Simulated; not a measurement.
Reactions of `C[B](C)[AlH2]`.

Program: an electronic-structure code. Geometries: PBE0-D4/def2-TZVP. ΔE: electronic, gas phase. CBS: MP2 limit from def2 TZ/QZ plus the TZ coupled-cluster correction, frozen cores. This one scheme is used for every species. DFT in def2-TZVPP. For Ge outer-core shells are correlated without core-valence functions, which leaves a few kJ/mol of doubt a bond. Scalar relativity is left out up to krypton. Each species was taken in one conformer, which may not be the lowest.

| reaction | B2PLYP (eV) | ωB97X-V (eV) | PBE0-D4 (eV) | ωB97M-V (eV) |
| --- | --- | --- | --- | --- |
| `C[B](C)[AlH2]` + `NCS` → `NC[S][AlH2]` + `CBC` | -1.66 | -1.60 | -1.58 | -1.65 |
| `C[B](C)[AlH2]` + `CO[SiH2][AlH2]` → `[AlH2][O][SiH2][AlH2]` + `CB(C)C` | -3.18 | -3.07 | -3.00 | -3.16 |
| `C[B](C)[AlH2]` + `C=CCO` → `C=C(C)CO` + `C[BH][AlH2]` | 0.33 | 0.31 | 0.34 | 0.33 |
| `C[B](C)[AlH2]` + `C=C=N` → `C=C=NB(C)C` + `[AlH3]` | -1.70 | -1.58 | -1.59 | -1.62 |
| `C[B](C)[AlH2]` → `[BH2][Al]([CH3])[CH3]` | 0.06 | 0.11 | 0.15 | 0.09 |
| `C[B](C)[AlH2]` + `BS` → `B[S][AlH2]` + `CBC` | -1.51 | -1.46 | -1.42 | -1.50 |
| `C[B](C)[AlH2]` + GeH₄ → `C[B]([AlH2])[GeH3]` + CH₄ | -0.02 | 0.00 | -0.05 | 0.01 |
| `C[B](C)[AlH2]` + `[SiH3]N[SiH3]` → `[AlH2][N]([SiH3])[SiH3]` + `CBC` | -1.55 | -1.50 | -1.43 | -1.56 |
| `C[B](C)[AlH2]` → `CC[BH][AlH2]` | 0.55 | 0.52 | 0.56 | 0.55 |
| `C[B](C)[AlH2]` + `O[SiH2][SiH3]` → `C[BH][AlH2]` + `CO[SiH2][SiH3]` | 0.98 | 0.95 | 1.04 | 1.01 |

**Question.** Give the CCSD(T)/CBS values in the same order. (An estimate is asked.)

**Answer.** The calculation gave: -1.63, -3.16, 0.33, -1.60, 0.06, -1.50, -0.07, -1.54, 0.54, 1.03 eV.

Largest T1 diagnostic: 0.015, for `BS`.

Wall times of runs on species here (4 to 14 atoms): PBE0-D4/def2-TZVPP single point (24 runs), 0.25 to 4.8 s each; B97M-V/def2-TZVPP single point (21 runs), 1 to 17 s each; PBE0-D4/def2-TZVP relaxation (24 runs), 0.85 s to 2.5 min each; PBE0-D4/def2-TZVP vibrational analysis (21 runs), 1.7 s to 3.8 min each. They ran on 2 to 4 threads of various AMD EPYC, Arm Neoverse and Intel Xeon processors (where recorded). Some hosts were shared with other jobs. The program was a development build.
